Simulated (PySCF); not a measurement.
Mean polarisability (bohr³) of eight compounds of closed-shell metals: PBE beside r2SCAN, computed with PySCF for isolated molecules in the bases named; differences from unrounded values. The eight are the first of their class met in an unordered collection, after screening for sound electronic states; none was chosen by its value. Each molecule has one DFT geometry for both levels.

```json
[
 {"molecule": "H6MgOSi2, SMILES [SiH3][Mg][O][SiH3]", "basis": "def2-TZVP", "r2SCAN": "89.9"},
 {"molecule": "C2H7BeNSe, SMILES [SeH][Be][N](C)C", "basis": "def2-TZVP", "r2SCAN": "78.7"},
 {"molecule": "Zn(SiH3)(OSiH3) (H6OSi2Zn), SMILES [Zn]([O][SiH3])[SiH3]", "basis": "def2-TZVP", "r2SCAN": "86.4"},
 {"molecule": "CH3BrZn, SMILES [CH3][Zn][Br]", "basis": "def2-TZVPD", "r2SCAN": "62.9"},
 {"molecule": "Ga(Me)(OH)2 (CH5GaO2), SMILES [CH3][Ga]([OH])[OH]", "basis": "def2-TZVP", "r2SCAN": "46.5"},
 {"molecule": "Al(Me)(PH2)2 (CH7AlP2), SMILES [PH2][Al]([PH2])[CH3]", "basis": "def2-TZVP", "r2SCAN": "98.4"},
 {"molecule": "Ga2(mu-Cl)2(H)4 (Cl₂Ga₂H₄), SMILES [Cl][GaH2].[GaH2][Cl] (of the two monomers; the molecule is their bridged dimer), neutral, multiplicity 1", "basis": "def2-TZVP", "r2SCAN": "82.8"},
 {"molecule": "Zn(Me)(OSiH3) (CH6OSiZn), SMILES [CH3][Zn][O][SiH3]", "basis": "def2-TZVP", "r2SCAN": "67.1"}
]
```

Q: Estimate the PBE values and say how PBE differs from r2SCAN over the set. (Estimate from the structure and the level; the computed values follow.)

A: 
| molecule | PBE | difference |
|---|---|---|
| H6MgOSi2, SMILES [SiH3][Mg][O][SiH3] | 93.9 | 4.0 |
| C2H7BeNSe, SMILES [SeH][Be][N](C)C | 81.4 | 2.6 |
| Zn(SiH3)(OSiH3) (H6OSi2Zn), SMILES [Zn]([O][SiH3])[SiH3] | 89.9 | 3.5 |
| CH3BrZn, SMILES [CH3][Zn][Br] | 65.2 | 2.4 |
| Ga(Me)(OH)2 (CH5GaO2), SMILES [CH3][Ga]([OH])[OH] | 48.1 | 1.7 |
| Al(Me)(PH2)2 (CH7AlP2), SMILES [PH2][Al]([PH2])[CH3] | 100.9 | 2.5 |
| Ga2(mu-Cl)2(H)4 (Cl₂Ga₂H₄), SMILES [Cl][GaH2].[GaH2][Cl] (of the two monomers; the molecule is their bridged dimer), neutral, multiplicity 1 | 85.3 | 2.5 |
| Zn(Me)(OSiH3) (CH6OSiZn), SMILES [CH3][Zn][O][SiH3] | 69.6 | 2.4 |
PBE lies below r2SCAN in 0 and above it in 8 of the eight; the mean signed difference is 2.7 and the largest 4.0 bohr³.
